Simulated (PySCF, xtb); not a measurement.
CH10N2Si3, SMILES C[Si@H]1N[Si@@H](N)[SiH2]1. The values are those of a single conformer.

Harmonic wavenumbers (cm⁻¹) from xtb with GFN2-xTB at its own minimum, in rising order: 55, 113, 119, 125, 161, 183, 238, 334, 373, 384, 428, 452, 459, 492, 525, 580, 610, 651, 680, 712, 755, 789, 811, 827, 836, 858, 884, 1159, 1369, 1494, 1496, 1526, 2087, 2097, 2150, 2152, 3025, 3036, 3038, 3455, 3460, 3504.

Problem. What does PBE-D3(BJ)/def2-SVP (PySCF 2.14.0) give at its own minimum? (An estimate is asked for; the answer gives what the named calculation found.)

Solution. 55, 135, 144, 158, 202, 220, 286, 324, 368, 389, 408, 438, 520, 523, 573, 626, 669, 685, 705, 721, 729, 808, 822, 851, 880, 884, 921, 1075, 1207, 1377, 1380, 1488, 2112, 2122, 2136, 2154, 2969, 3066, 3079, 3484, 3486, 3585. Paired by order, the mean absolute difference is 38 cm⁻¹ and the zero-point energies are 69.3 and 69.7 kcal/mol.
